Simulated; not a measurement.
Results of a calculation; reference values are marked as such.
Exchange energies: the exact (Fock) value of the Kohn-Sham orbitals and density-functional approximations, as 100 (|E| - |E exact|)/|E exact|, negative where the magnitude is too small. Species: Pd [Kr] 4d10; Mn2+ [Ar] 3d5; No+ [Rn] 5f14 7s1; Mo [Kr] 4d5 5s1; Rf11+ [Rn] 5f7. Level of theory: non-relativistic Kohn-Sham, PBE, spin-polarised, spherical densities, point nucleus (a radial shooting solver on a logarithmic mesh with Libxc functionals). Every spin shell is full or empty, so the densities are truly spherical. Functionals are evaluated on that one density, not self-consistently.

\begin{tabular}{lrrrrr}
functional & Pd & Mn2+ & No+ & Mo & Rf11+ \\ \hline
exact (hartree) & -138.957 & -50.6279 & -511.626 & -119.804 & -519.728 \\
LDA & -4.95 & -6.54 & -3.36 & -5.17 & -3.44 \\
B88 & +0.09 & +0.13 & +0.09 & +0.08 & +0.03 \\
PBE & -0.36 & -0.39 & -0.29 & -0.39 & -0.36 \\
PBEsol & -2.27 & -2.88 & -1.58 & -2.37 & -1.65 \\
revPBE & -0.22 & -0.10 & -0.22 & -0.23 & -0.28 \\
PW91 & +0.06 & +0.05 & +0.08 & +0.04 & +0.01 \\
PW86 & -0.08 & +0.35 & -0.43 & -0.05 & -0.49 \\
WC & -0.83 & -1.15 & -0.52 & -0.88 & -0.59 \\
AM05 & -4.60 & -5.86 & -3.20 & -4.79 & -3.27 \\
G96 & +0.40 & +0.32 & +0.52 & +0.37 & +0.46 \\
EV93 & -0.18 & +0.59 & -0.53 & -0.14 & -0.58 \\
SCAN & +0.23 & +0.33 & +0.02 & +0.25 & -0.04 \\
Tao-Mo & -0.73 & -0.35 & -0.79 & -0.71 & -0.85 \\
TASK & -2.27 & -2.69 & -1.63 & -2.31 & -1.67 \\
MVS & +0.11 & -0.01 & +0.05 & +0.07 & 0.00 \\
\end{tabular}

Run times: 5 timed runs behind this took 0.17 to 0.4 s of wall time each (median 0.24 s), on one thread (processor not recorded).
